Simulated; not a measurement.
Correlation energies from several functionals, in hartree. Species: Ne [Ne]; Xe3+ [Kr] 4d10 5s2 5p3; Kr3+ [Ar] 3d10 4s2 4p3; I49+ [He] 2s2. Method: non-relativistic Kohn-Sham, PBE, spin-polarised, spherical densities, point nucleus; computed with a radial shooting solver on a logarithmic mesh with Libxc functionals. Every spin shell is full or empty, so the densities are truly spherical. Functionals are evaluated on that one density, not self-consistently.

functional        Ne     Xe3+     Kr3+       I49+
PW92        -0.74030  -5.0070  -3.0856   -0.52934
PZ          -0.73766  -5.0038  -3.0796   -0.53134
Wigner      -0.51481  -2.6783  -1.6971   -0.22284
Chachiyo    -0.72476  -4.9421  -3.0401   -0.52648
PBE         -0.34699  -2.7869  -1.6290   -0.11261
PBEsol      -0.40839  -3.1530  -1.8655   -0.14302
LYP         -0.38302  -2.6258  -1.6224   -0.14307
PW91        -0.37838  -3.0163  -1.7747   -0.15816
AM05        -0.66533  -4.6734  -2.8541   -0.46460
TPSS        -0.35036  -2.7874  -1.6322   -0.11500
revTPSS     -0.36123  -2.8184  -1.6551   -0.11797
Tao-Mo      -0.31120  -2.6954  -1.5580  -0.091300

Timing: 4 timed runs behind this took 0.05 to 0.16 s of wall time each, on one thread (processor not recorded).
